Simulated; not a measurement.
Someone proposes this structure and relaxes it. H9Si5 (intended: SMILES [SiH]1[SiH2][SiH2][SiH2][SiH2]1), bond Si5-H14 stretched by 0.5 A.

```xyz
14

Si     0.2123     2.1520     0.0746
Si     1.9585     0.6529     0.3325
Si     1.0074    -1.4873     0.3459
Si    -1.2010    -1.2790    -0.3686
Si    -1.6603     0.9997    -0.6535
H     -0.0514     2.9067     1.3198
H      2.8414     0.8881     1.4811
H      2.8671     0.7791    -0.8204
H      1.7736    -2.4386    -0.4690
H      1.0601    -2.0616     1.6966
H     -1.4361    -2.0238    -1.6110
H     -2.1294    -1.8983     0.5861
H     -1.8727     1.2830    -2.0823
H     -3.3696     1.5266     0.1685
```
Charge 0, spin multiplicity 2.

Problem. Describe the outcome of relaxing it with B3LYP (VWN5)/def2-TZVP, unrestricted as run.

Solution. After 38 energy evaluations the energy has fallen by 27.5 kcal/mol and the intended bonds are there. Against the start: Newly counted as bonds: Si5–H14 (1.97 → 1.49 Å). The end point (C1): minimum.

Final geometry:
```xyz
14

Si     0.2342     2.0975    -0.1009
Si     1.9832     0.5612     0.2138
Si     0.8562    -1.4826     0.5821
Si    -1.1203    -1.2895    -0.6904
Si    -1.8005     0.9504    -0.3654
H      0.2034     3.2267     0.8689
H      2.8792     0.9466     1.3346
H      2.8091     0.4615    -1.0183
H      1.6650    -2.6814     0.2387
H      0.4899    -1.5597     2.0216
H     -0.7992    -1.4968    -2.1278
H     -2.1653    -2.2707    -0.3003
H     -2.5910     1.4690    -1.5112
H     -2.6440     1.0673     0.8550
```

At the end point <S²> = 0.75. Bonds are judged by distance (1.2 times the sum of covalent radii, 1.32 for bridging hydrogen, 1.5 where pieces are held stiffly; atoms across a flat four-ring of two O, N, S or halogen bridges, and doubly bridged s-block atoms, are not joined).
